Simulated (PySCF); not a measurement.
A series of related compounds: `[CH3][Zn][CH3]`, C$_{2}$H$_{6}$Zn; Zn(iPr)2 (C[CH](C)[Zn][CH](C)C, C$_{6}$H$_{14}$Zn); Zn(N(SiH3)2)2 (SMILES [SiH3][N]([SiH3])[Zn][N]([SiH3])[SiH3]); Zn(nBu)2 (SMILES CCC[CH2][Zn][CH2]CCC); Zn(tBu)2 (C[C](C)(C)[Zn][C](C)(C)C, C$_{8}$H$_{18}$Zn).

Method: PBE0-D3(BJ)/def2-SVP geometry, shielding tensors at B3LYP/pcSseg-1 (pcSseg-2 on Zn) (GIAO), in PySCF (in vacuum, one averaged value for each set of equivalent atoms, non-relativistic, one conformer).

How does the 67Zn shielding change along the series?

Results:


```tsv
compound	change	σ (ppm)	HOMO–LUMO gap (eV)
ZnMe2	base	1415	7.26
Zn(iPr)2	ligand (both): Me to iPr	1544	6.18
Zn(N(SiH3)2)2	ligand (both): Me to N(SiH3)2	1588	5.78
Zn(nBu)2	ligand (both): Me to nBu	1472	6.65
Zn(tBu)2	ligand (both): Me to tBu	1590	5.79
```

Timing: 5 timed runs behind this (B3LYP/pcSseg-1 Zn:pcSseg-2 NMR shielding; inputs of 9 to 27 atoms) needed 5.9 s to 1.9 min of wall time each (median 37 s), on 1 to 2 threads of various Intel Xeon processors (where recorded). Some hosts were shared with other jobs.
